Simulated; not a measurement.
A set of 12 reactions (group exchange), with CCSD(T)/CBS values in kJ/mol:

| reaction | ΔE |
| --- | --- |
| `C[Si](C)(N)S` + `CC(=O)C(C)C(C)=O` → `CCC(C(C)=O)C(C)=O` + `C[SiH](N)S` | 49.8 |
| `N#[C][Sn]([C]#N)([C]#N)[C]#N` + `C=N` → `N#[C][SnH]([C]#N)[C]#N` + `C=NC#N` | 36.6 |
| `OC[AsH2]` + `C[SiH3]` → `[SiH3]CC[AsH2]` + H₂O | -56.9 |
| `P[SiH2][AlH][Cl]` + `C=C(O)O` → `[AlH2][SiH2]P` + `OC(O)=CCl` | 239.0 |
| `OC[AsH2]` + `N[SiH](C=O)CO` → `N[SiH]([AsH2])C=O` + `OCCO` | -71.4 |
| `F[SiH](Cl)C#C[SiH2]Cl` + `[SiH3]Cl` → `Cl[SiH2]C#C[SiH2]Cl` + `F[SiH2]Cl` | 1.3 |
| `C[Si@H](O)[Si@H](O)F` + `CCNC` → `CN[SiH](C)O` + `CC[SiH](O)F` | -148.6 |
| `C[Si](F)(F)I` + `C=O` → `C[Si](F)(F)C=O` + HI | 106.6 |
| `C=CCN` + `CC(F)S` → `C=CC(C)(F)S` + CH₃NH₂ | -13.6 |
| `CC(O)(F)[SeH]` + `[CH3][SbH][SH]` → `C[CH2][SbH][SH]` + `OC(F)[SeH]` | 29.1 |
| `[CH3][AlH][CH]=O` + `B[SiH2]C` → `B[SiH2][CH2][AlH][CH3]` + `C=O` | -31.5 |
| `O=CC([SiH3])[SeH]` + `C=CCN` → `C=C([SeH])CN` + `O=CC[SiH3]` | -16.5 |

Gas-phase electronic energies from the program, PBE0-D4/def2-TZVP geometries. CBS: MP2 limit from def2 TZ/QZ plus the TZ coupled-cluster correction, frozen cores. This one scheme is used for every species. DFT in def2-TZVPP. B3LYP here is the variant with VWN-RPA as its local correlation; programs differ in this. def2 core potentials past Kr. For As, I, Sb, Se, Sn outer-core shells are correlated without core-valence functions, which leaves a few kJ/mol of doubt a bond. Scalar relativity is left out up to krypton. One conformer a species, not always the lowest.

Q: Give the mean, mean absolute and largest difference (level minus CCSD(T)/CBS, kJ/mol) for: PBE-D4, r2SCAN-D4, PBE0-D4, B2PLYP, r2SCAN, B3LYP, MP2/def2-TZVPP, SCS-MP2/def2-TZVPP, CCSD/def2-TZVPP, HF/def2-QZVPP, MP2/def2-QZVPP, SCS-MP2/def2-QZVPP, HF/CBS(def2), CCSD/CBS(def2). (An estimate is asked.)

A: Computed: 
```csv
level,mean,mean absolute,largest
PBE-D4,-1.8,8.6,-34.0
r2SCAN-D4,-1.3,5.9,-30.6
PBE0-D4,-2.1,6.5,-29.1
B2PLYP,0.5,4.8,-15.7
r2SCAN,-0.9,5.9,-31.3
B3LYP,1.3,9.1,-27.7
MP2/def2-TZVPP,-1.7,2.9,-8.2
SCS-MP2/def2-TZVPP,-0.4,2.0,-4.0
CCSD/def2-TZVPP,-0.2,2.4,-8.2
HF/def2-QZVPP,3.2,7.5,21.5
MP2/def2-QZVPP,-1.2,3.7,-9.4
SCS-MP2/def2-QZVPP,0.2,2.0,-5.4
HF/CBS(def2),3.2,7.5,21.5
CCSD/CBS(def2),0.6,1.1,3.0
```

The largest T1 diagnostic in the set is 0.016, for `C=NC#N` (customary mark 0.02).

CCSD(T)/CBS is a level of theory with its own doubt, and the functionals carry their triple-zeta basis error, so these figures describe this set and don't rank the functionals.

Wall-clock times of runs on species here (2 to 21 atoms): PBE-D4/def2-TZVPP single point (45 runs), 0.25 to 17 s each on 2 to 5 threads, plus one NVIDIA H100 GPU for 6 of the runs; r2SCAN-D4/def2-TZVPP single point (45 runs), 0.45 to 20 s each on 2 to 5 threads, plus one NVIDIA H100 GPU for 6 of the runs; PBE0-D4/def2-TZVP relaxation (45 runs), 0.8 s to 2.1 min each on 2 to 5 threads, plus one NVIDIA H100 GPU for 7 of the runs; PBE0-D4/def2-TZVP vibrational analysis (30 runs), 0.8 s to 5.5 min each on 2 to 4 threads, plus one NVIDIA H100 GPU for 2 of the runs. They ran on various AMD EPYC, Arm Neoverse and Intel Xeon processors (where recorded). Some hosts and some GPUs were shared, and the program was a development build.
